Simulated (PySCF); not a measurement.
## Computed structure and properties of Lu(NCS)3

System: Lu(NCS)3 (singlet in the valence; each metal's 4f electrons, 14 of them, lie in its core potential, out of spins and levels); start: template (D3h). Method: PySCF 2.14.0, RKS B3LYP, Lu lcecp-1-SVP with ECP60, N def2-SVP, C def2-SVP, S def2-SVP; non-relativistic Hamiltonian with scalar-relativistic core potentials where named; density fitting; no spin-orbit coupling.

Input of the relaxation:

```python
mol = gto.M(atom='''
Lu    -0.00000     0.00000     0.00000
N      2.27382    -0.00002    -0.00000
C      3.46384    -0.00002    -0.00000
S      5.07383    -0.00004    -0.00000
N     -1.13690     1.96919     0.00000
C     -1.73190     2.99978     0.00000
S     -2.53689     4.39409     0.00000
N     -1.13692    -1.96918    -0.00000
C     -1.73194    -2.99976    -0.00000
S     -2.53695    -4.39405    -0.00000''',
    basis={'Lu': 'lcecp-1-SVP', 'N': 'def2-SVP', 'C': 'def2-SVP', 'S': 'def2-SVP'},
    ecp={'Lu': 'lcecp-1-SVP'},
    charge=0, spin=0)
mf = dft.RKS(mol, xc='B3LYP')
mf.grids.atom_grid = (50, 194)  # f atoms: unpruned, at least (60, 302)
mf = mf.density_fit()  # fitting sets: Lu AutoAux, N def2-universal-JKFIT, C def2-universal-JKFIT, S def2-universal-JKFIT
mf.conv_tol = 1e-08; mf.max_cycle = 55
mf.kernel(dm0)  # dm0: converged density of the start geometry
# quasi-Newton relaxation in Cartesian coordinates to a largest gradient under 0.00045 Eh/bohr, steps kept in the point group
```

Run from Python with OMP_NUM_THREADS=4; the lines above give its settings. Where DIIS fails, smearing, a level shift and second-order steps follow.
It took 70 s on 4 threads of Intel(R) Xeon(R) 6975P-C (Granite Rapids) (shared host), from the converged density of the start.

Course of the relaxation:

| step | energy above end (eV) | largest force component within the symmetry (eV/Å) |
| --- | --- | --- |
| 0 | 0.4993 | 3.254 |
| 1 | 0.1771 | 1.561 |
| 2 | 0.0131 | 0.758 |
| 3 | 0.0006 | 0.088 |
| 4 | 0.0000 | 0.026 |
| 5 | 0.0000 | 0.004 |

Relaxed geometry (D3h):

```xyz
10

Lu    0.0000    0.0000    0.0000
N     2.1367    0.0000    0.0000
C     3.3444    0.0000    0.0000
S     4.9262    0.0000    0.0000
N    -1.0683    1.8504    0.0000
C    -1.6722    2.8964    0.0000
S    -2.4631    4.2663    0.0000
N    -1.0684   -1.8504    0.0000
C    -1.6722   -2.8964    0.0000
S    -2.4631   -4.2662    0.0000
```

```json
{"contact": "Lu1–N2 (NCS)", "Å": "2.137"}
{"contact": "Lu1–N5 (NCS)", "Å": "2.137"}
{"contact": "Lu1–N8 (NCS)", "Å": "2.137"}
```

On the finer grid (75, 302):

| Item | Value |
| --- | --- |
| HOMO | -7.00 eV |
| LUMO | -3.21 eV |
| Dipole about the centre of mass | 0.00 D |
| Set of Mulliken populations of Lu1 outside the core potential | s 2.27, p 6.36, d 1.11, f 0.05 |
| D3(BJ) dispersion energy (not in the energies) | -0.603 eV |

```
atom  Mulliken (e)  Löwdin (e)  spin (e)
 Lu1          1.21        0.77      0.00
  N2         -0.27       -0.24      0.00
  C3          0.01       -0.09      0.00
  S4         -0.14        0.07      0.00
  N5         -0.27       -0.24      0.00
  C6          0.01       -0.09      0.00
  S7         -0.14        0.07      0.00
  N8         -0.27       -0.24      0.00
  C9          0.01       -0.09      0.00
 S10         -0.14        0.07      0.00
```

The 4f levels lie in the core potential and are missing.

On the grid (50, 194), as all that follows. Harmonic modes: a minimum within the noise of the softest modes; lowest 13 cm⁻¹ (negative: unstable), highest 2101 cm⁻¹, zero-point energy 0.858 eV.

Taking off one NCS (charge -1, singlet; the rest: singlet) in vacuum, both parts rigid, costs 8.43 eV; the small basis without counterpoise inflates it. Most of it is the attraction of opposite charges; other ways to part are cheaper, and one spin state was tried for the rest.

Rigid scan of NCS along the line from its metal:

| distance to N2 (Å) | energy (eV) |
| --- | --- |
| 1.84 | 1.091 |
| 1.94 | 0.417 |
| 2.04 | 0.090 |
| 2.14 | 0.000 |
| 2.24 | 0.068 |
| 2.34 | 0.238 |
| 2.54 | 0.744 |
| 2.84 | 1.622 |
| 3.24 | 2.687 |
| 3.74 | 3.596 |

One start shape was tried, so this needn't be the lowest isomer.

An lcecp potential fixes the number of 4f electrons, so in runs with it no electron can move into or out of that shell.
